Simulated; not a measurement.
The numbers below are computed, except where a source is named.
All-electron atom: the hafnium ion Hf10+ in [Kr] 4d10 4f(5/2: 6, 7/2: 5) 5s2 5p(1/2: 2, 3/2: 1) (not the ground configuration).

Level of theory: Dirac Kohn-Sham, PBE, spin-unpolarised, spherical densities, finite nucleus; Fermi nuclear charge, rms radius 5.347 fm (a radial shooting solver on a logarithmic mesh with Libxc functionals).

Energy parts (eV):
| part | energy |
|---|---|
| total | -409939.20 |
| kinetic | 458533.93 |
| electron-nucleus | -1009128.00 |
| Hartree | 148888.76 |
| exchange-correlation | -8233.89 |

Orbitals (lengths in bohr, moments of r in powers of bohr; <r^-3> diverges for s and p1/2; r(max) is where P^2 peaks; r(90%) holds 90 % of the orbital's charge):
orbital  occ.  eigenvalue (eV)   r(max)  <r^-3>  r(90%)  small-component weight
1s1/2       2        -65369.60  0.01190       -  0.0345                7.33e-02
2s1/2       2        -11332.20  0.06826       -   0.125                1.65e-02
2p1/2       2        -10833.50  0.05092       -   0.110                1.66e-02
2p3/2       4        -9641.814  0.05754   14840   0.120                1.51e-02
3s1/2       2        -2731.569   0.1924       -   0.306                5.41e-03
3p1/2       2        -2510.049   0.1804       -   0.298                5.35e-03
3p3/2       4        -2254.654   0.1940    3320   0.318                4.92e-03
3d3/2       4        -1878.974   0.1524   571.1   0.290                4.80e-03
3d5/2       6        -1823.289   0.1562   490.3   0.296                4.68e-03
4s1/2       2        -700.5852   0.4369       -   0.668                1.79e-03
4p1/2       2        -609.4977   0.4372       -   0.685                1.70e-03
4p3/2       4        -550.0377   0.4657   774.9   0.730                1.54e-03
4d3/2       4        -399.7920   0.4631   117.2   0.777                1.36e-03
4d5/2       6        -388.7089   0.4721   98.85   0.792                1.31e-03
4f5/2       6        -200.8516   0.4393   18.76   0.945                9.70e-04
4f7/2       5        -198.7717   0.4436   18.01   0.954                9.54e-04
5s1/2       2        -228.3415   0.9627       -    1.45                4.84e-04
5p1/2       2        -198.0367    1.014       -    1.55                4.32e-04
5p3/2       1        -186.1649    1.075   156.7    1.63                3.96e-04

The highest occupied level is 5p3/2 at -186.16 eV. The density falls to 0.001 e/bohr^3 at r = 2.31 bohr. Summed over all electrons, <r^2> = 17.29 bohr^2, which gives a Langevin (diamagnetic) susceptibility term of -13.7 x 10^-6 cm^3/mol. The electron density at the nucleus is 1.209e+06 e/bohr^3.

Cost: the calculation behind this took 0.18 s on one thread (processor not recorded).
